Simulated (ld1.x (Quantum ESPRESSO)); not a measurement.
**Transferability test, ultrasoft potential for Pa**

- Element: Pa
- Generator: ld1.x (Quantum ESPRESSO) 7.5
- Type: ultrasoft
- Functional: BLYP
- Relativity: scalar-relativistic
- Frozen core: [Xe] 4f14 5d10
- Valence charge: 13
- Reference configuration: 5f2 6s2 6p6 6d1 7s1 7p1
- Partial waves: 6s (bound): rcut 1.90, rcutus 2.30 bohr; 7s (bound): rcut 1.90, rcutus 2.30 bohr; 6p (bound): rcut 3.05, rcutus 3.75 bohr; 7p (bound): rcut 3.05, rcutus 3.75 bohr; 6d (bound): rcut 3.25, rcutus 4.30 bohr; 6d channel at 0.85 Ry: rcut 3.25, rcutus 4.30 bohr; 5f (bound): rcut 1.85, rcutus 2.00 bohr; 5f channel at 0.15 Ry: rcut 1.85, rcutus 2.00 bohr
- Local potential: all-electron potential smoothed inside 2.30 bohr (lloc = -2)
- Core correction: a·sin(br)/r model core inside 1.20 bohr
- Augmentation charge: PSQ, radius 1.50 bohr

Energies are relative to the spin-unpolarised reference configuration 5f2 6s2 6p6 6d1 7s1 7p1; without spin polarisation the order of configurations can differ from experiment. Not all tests gave a result: test run stopped at test 4 of 7 (negative rho).

Its overlap operator is not positive definite in a basis up to 400 Ry (lowest eigenvalue p -0.23), so the file is unfit for use: the generalised eigenproblem breaks down once the basis is large enough, and its test numbers describe a broken file.

| valence configuration | charge | ΔE all-electron (eV) | error AE − PS (meV) |
| --- | --- | --- | --- |
| 5f2 6s2 6p6 6d1 7s2 7p0 | 0 | -3.100 | +0.7 |
| 5f2 6s2 6p6 6d1 7s1 7p0 | +1 | 3.399 | -2.1 |
| 5f2 6s2 6p6 6d1 7s0 7p0 | +2 | 15.277 | -7.2 |

ld1.x printed “convergence not achieved” for 3 of the counted tests; their residual had stalled under 1e-8, short of the target of 1e-14.

The ghost test of this file was not conclusive.

Time and hardware: the calculation behind this took 5.7 s on one thread (processor not recorded).
